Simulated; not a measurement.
Computed with an electronic-structure code on PBE0-D4/def2-TZVP structures; ΔE is electronic, products minus reactants. CCSD(T)/CBS adds triple-zeta CCSD(T) − MP2 to the extrapolated MP2 energy (def2 sets, frozen cores). Functionals use def2-TZVPP. def2 core potentials past Kr. For Ge, Te outer-core shells are correlated without core-valence functions, which leaves a few kJ/mol of doubt a bond. Scalar relativity is left out up to krypton. Each species was taken in one conformer, which may not be the lowest.

Reaction (substitution at a C–O bond): `FC(F)(F)[O][GeH3]` + `OB(O)[TeH]` → `OB(O)[Te]C(F)(F)F` + `[OH][GeH3]`

```tsv
species	r2SCAN energy (Eh)
`FC(F)(F)[O][GeH3]`	-2491.69822
`OB(O)[TeH]`	-445.33926
`OB(O)[Te]C(F)(F)F`	-782.39543
`[OH][GeH3]`	-2154.62656
```

(1) Work out ΔE.

Largest T1 diagnostic among the species: 0.013.

Answers

(1) ΔE = (-782.39543) + (-2154.62656) − (-2491.69822) − (-445.33926) = 0.01549 Eh = +40.7 kJ/mol. CCSD(T)/CBS gives +33.8 kJ/mol.

From PBE to PBE0 (25 % exact exchange), in def2-TZVPP and without D4, ΔE moves by +13.8 kJ/mol. In def2-TZVPP, CCSD(T) changes the Hartree–Fock value by −30.7 kJ/mol (the triples alone add −5.0 kJ/mol) and MP2 changes it by −35.5 kJ/mol. The D4 term adds −4.1 kJ/mol with B3LYP and −2.3 kJ/mol with PBE0; it sums over pairs of atoms, weighted by their polarisabilities, and B3LYP, whose exchange is more repulsive, gets the larger term.

B3LYP here is the variant with VWN-RPA as its local correlation; programs differ in this.

Wall-clock times of runs on species here (6 to 10 atoms): PBE0-D4/def2-TZVPP single point (4 runs), 0.4 to 3.6 s each on 2 to 4 threads, plus one NVIDIA H100 GPU for one of the runs; PBE0-D4/def2-TZVP vibrational analysis (3 runs), 11 s to 3.1 min each on 2 to 4 threads. They ran on various AMD EPYC, Arm Neoverse and Intel Xeon processors (where recorded). Some hosts and some GPUs were shared, and the program was a development build.
